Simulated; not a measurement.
Question: Coulomb parameter of the 5d shell of the tungsten ion W3+ in the model configuration [Xe] 4f14 5d2 6s1, as a second difference U = [E(n + 0.25) + E(n - 0.25) - 2 E(n)] / (0.25)^2 with all orbitals relaxed. "Bare": the charge of the atom changes with n. "Screened": the 6s shell takes up the change at fixed total charge, which measures U(5d,5d) + U(6s,6s) - 2 U(5d,6s). Method: scalar-relativistic Kohn-Sham, r2SCAN, spin-unpolarised, spherical densities, finite nucleus; meta-GGA in the generalised Kohn-Sham scheme; Fermi nuclear charge, rms radius 5.3658 fm; computed with a radial shooting solver on a logarithmic mesh with Libxc functionals. Estimate both.

Answer: U(bare) = 12.079 eV, U(screened by 6s) = 0.497 eV, against the Slater integral F0(5d,5d) = 14.408 eV with frozen orbitals.

Run times: 5 timed runs behind this took 0.11 to 0.16 s of wall time each (median 0.15 s), on one thread (processor not recorded).
